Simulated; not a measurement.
Isolated molecules relaxed with PBE0-D4/def2-TZVP; ΔE leaves out vibrations. CCSD(T)/CBS adds triple-zeta CCSD(T) − MP2 to the extrapolated MP2 energy (def2 sets, frozen cores). This one scheme is used for every species. Functionals use def2-TZVPP. B3LYP here is the variant with VWN-RPA as its local correlation; programs differ in this. One conformer a species, not always the lowest.

`C#CC` + `[SiH3]S[SiH2]Cl` → `C[SiH2]S[SiH2]Cl` + `C#C`  (formal exchange of groups at a C–C bond)

**Question.** Is it downhill or uphill in electronic energy at CCSD(T)/CBS, and by how much? (Estimate.)

**Answer.** The program gave: Downhill: ΔE = -0.24 eV.

**Question.** What do these levels give: PBE-D4, r2SCAN-D4, PBE0-D4, B3LYP-D4, ωB97X-V, ωB97M-V, B2PLYP, PBE, r2SCAN, B3LYP, MP2/def2-TZVPP, HF/CBS(def2)? (Best estimate.)

**Answer.** The program gave: PBE-D4 -0.15, r2SCAN-D4 -0.18, PBE0-D4 -0.15, B3LYP-D4 -0.15, ωB97X-V -0.17, ωB97M-V -0.22, B2PLYP -0.16, PBE -0.12, r2SCAN -0.17, B3LYP -0.12, MP2/def2-TZVPP -0.22, HF/CBS(def2) -0.10 eV.

Largest T1 diagnostic among the species: 0.013.

The D4 term adds −0.04 eV with B3LYP and −0.02 eV with PBE0; it sums over pairs of atoms, weighted by their polarisabilities, and B3LYP, whose exchange is more repulsive, gets the larger term. In def2-TZVPP, CCSD(T) changes the Hartree–Fock value by −0.12 eV (the triples alone add −0.01 eV) and MP2 changes it by −0.12 eV.

Wall-clock times of runs on species here (4 to 12 atoms): PBE-D4/def2-TZVPP single point (4 runs), 0.4 to 3 s each; r2SCAN-D4/def2-TZVPP single point (4 runs), 0.65 to 5.5 s each; wB97M-V/def2-TZVPP single point (4 runs), 1.1 to 15 s each; CCSD(T)/def2-TZVPP single point (4 runs), 1.1 to 98 s each. They ran on 2 to 4 threads of Arm Neoverse V1 or Intel Xeon 6975P-C (where recorded). Some hosts were shared, so the times are rough. The program was a development build.
